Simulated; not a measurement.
Reactions of CH2FNSn, SMILES `N#[C][SnH2][F]`.

Gas-phase electronic energies from the program, PBE0-D4/def2-TZVP geometries. CBS: MP2 limit from def2 TZ/QZ plus the TZ coupled-cluster correction, frozen cores. This one scheme is used for every species. DFT in def2-TZVPP. Elements past krypton have def2 core potentials. For Se, Sn outer-core shells are correlated without core-valence functions, which leaves a few kJ/mol of doubt a bond. Scalar relativity is left out up to krypton. One conformer a species, not always the lowest.

```tsv
reaction	B2PLYP (kcal/mol)	PBE-D4 (kcal/mol)	ωB97X-V (kcal/mol)	PBE0-D4 (kcal/mol)	CCSD(T)/CBS(def2) (kcal/mol)
`N#[C][SnH2][F]` + CH₃NH₂ → `C[NH][SnH2][F]` + `C#N`	3.5	2.8	3.5	3.7	2.6
`N#[C][SnH2][F]` + `C[SeH]` → `C[Se]C#N` + `[F][SnH3]`	9.6	6.5	9.8	8.0	11.2
`N#[C][SnH2][F]` + CH₃OH → `C[O][SnH2][F]` + `C#N`	-1.7	-1.9	-1.5	-0.6	-2.1
`N#[C][SnH2][F]` + NH₃ → `[NH2][SnH2][F]` + `C#N`	2.9	2.6	3.0	3.3	2.8
`N#[C][SnH2][F]` + `FC[SiH3]` → `FC[SiH2][SnH2][F]` + `C#N`	-0.1	-4.4	-0.6	-3.5	-1.1
`N#[C][SnH2][F]` + acetylene → `C#[C][SnH2][F]` + `C#N`	0.7	0.7	1.0	0.6	0.4
`N#[C][SnH2][F]` + `BO` → `BOC#N` + `[F][SnH3]`	29.1	25.6	28.1	26.4	31.8
```

Largest T1 diagnostic: 0.016, for `BOC#N`.

Wall times of runs on species here (3 to 11 atoms): PBE-D4/def2-TZVPP single point (17 runs), 0.35 to 4.4 s each; PBE0-D4/def2-TZVP vibrational analysis (15 runs), 3.6 s to 3.2 min each. They ran on 2 to 4 threads of various AMD EPYC and Arm Neoverse processors (where recorded). Some hosts were shared, and the program was a development build.
